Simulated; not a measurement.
Reaction (substitution at a C–Ga bond): `[SiH3][CH2][GaH][SH]` + `BO` → `BOC[SiH3]` + `[SH][GaH2]`

Calculated with an electronic-structure code (gas phase, PBE0-D4/def2-TZVP geometries, no zero-point term in ΔE). CCSD(T)/CBS adds triple-zeta CCSD(T) − MP2 to the extrapolated MP2 energy (def2 sets, frozen cores). This one scheme is used for every species. DFT in def2-TZVPP. For Ga outer-core shells are correlated without core-valence functions, which leaves a few kJ/mol of doubt a bond. Scalar relativity is left out up to krypton. One conformer a species, not always the lowest.

`[SiH3][CH2][GaH][SH]`:

Cartesian coordinates in Å:
```
Si -0.271 -0.132 1.543
C 0.812 -0.533 0.076
Ga 0.542 0.686 -1.439
S -1.404 0.641 -2.475
H -1.704 -0.297 1.175
H 0.017 -1.014 2.706
H -0.068 1.280 1.971
H 0.577 -1.548 -0.259
H 1.865 -0.508 0.371
H 1.571 1.721 -1.994
H -1.937 -0.296 -1.674
```

`BO`:

Cartesian coordinates in Å:
```
B 0.311 -0.256 0.123
O -0.964 0.111 -0.113
H 0.484 -1.354 0.565
H 1.218 0.499 -0.107
H -1.049 1.000 -0.467
```

`BOC[SiH3]`:

Z-matrix (Å, degrees):
```
C
O 1 1.424
Si 1 1.893 2 110.3
H 1 1.094 2 107.9 3 120.2
H 1 1.097 2 110.5 3 -122.4
B 2 1.340 1 122.3 3 113.9
H 3 1.484 1 110.2 2 58.9
H 3 1.486 1 109.3 2 -61.6
H 3 1.488 1 108.5 2 178.9
H 6 1.196 2 116.8 1 -179.0
H 6 1.203 2 120.2 1 1.1
```

`[SH][GaH2]`:

Cartesian coordinates in Å:
```
S -1.292 0.401 -0.849
Ga 0.656 -0.160 0.002
H -1.930 0.437 0.332
H 1.807 -0.337 -1.034
H 0.758 -0.341 1.549
```

CCSD(T)/CBS gives +118.8 kJ/mol.

(1) Another level gave +108.1 kJ/mol. Which?
A. ωB97M-V/def2-TZVPP
B. MP2/def2-TZVPP
C. SCS-MP2/def2-TZVPP
D. ωB97X-V/def2-TZVPP

Largest T1 diagnostic among the species: 0.014.

## Answers

(1) A. ωB97M-V 108.1, SCS-MP2/def2-TZVPP 115.8, ωB97X-V 103.6, MP2/def2-TZVPP 126.0 kJ/mol.

The D4 term adds +6.5 kJ/mol with B3LYP and +3.7 kJ/mol with PBE0; it sums over pairs of atoms, weighted by their polarisabilities, and B3LYP, whose exchange is more repulsive, gets the larger term. From PBE to PBE0 (25 % exact exchange), in def2-TZVPP and without D4, ΔE moves by +4.9 kJ/mol.

B3LYP here is the variant with VWN-RPA as its local correlation; programs differ in this.

CCSD(T)/CBS has its own doubt, a few kJ/mol and more with outer-core shells, so smaller differences from it don't rank the levels.

Wall times of runs on species here (5 to 11 atoms): PBE0-D4/def2-TZVPP single point (4 runs), 0.65 to 3.6 s each on 2 to 4 threads; B97M-V/def2-TZVPP single point (3 runs), 2.5 to 13 s each on 2 threads; wB97X-V/def2-TZVPP single point (4 runs), 2.3 to 10 s each on 2 to 4 threads; PBE0-D4/def2-TZVP relaxation (4 runs), 3.9 to 38 s each on 2 to 4 threads; PBE0-D4/def2-TZVP vibrational analysis (3 runs), 13 s to 2.8 min each on 2 threads; CCSD(T)/def2-TZVPP single point (4 runs), 2.5 s to 7.7 min each on 2 to 4 threads. They ran on Arm Neoverse V1 or Arm Neoverse V2 (where recorded). Some hosts were shared, and the program was a development build.
